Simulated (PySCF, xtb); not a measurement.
Ga(H)(OH)2(PH3) (GaH₆O₂P), SMILES P.[GaH]([OH])[OH] (of its parts, which are bonded in the computed structure), neutral, multiplicity 1. Other conformers were not sampled.

Harmonic wavenumbers (cm⁻¹) from xtb with GFN2-xTB at its own minimum, in rising order: 46, 119, 141, 172, 183, 213, 244, 249, 277, 409, 436, 471, 550, 573, 609, 1046, 1078, 1100, 1847, 2327, 2383, 2398, 3710, 3716.

What does PBE-D3(BJ)/def2-SVP run with PySCF give at its own minimum? (The exact figures need the calculation; the answer reports its results.)

75, 110, 137, 145, 188, 258, 296, 321, 350, 522, 559, 634, 660, 794, 822, 958, 1064, 1074, 1939, 2323, 2395, 2412, 3722, 3745. Paired by order, the mean absolute difference is 64 cm⁻¹ and the zero-point energies are 34.7 and 36.5 kcal/mol.
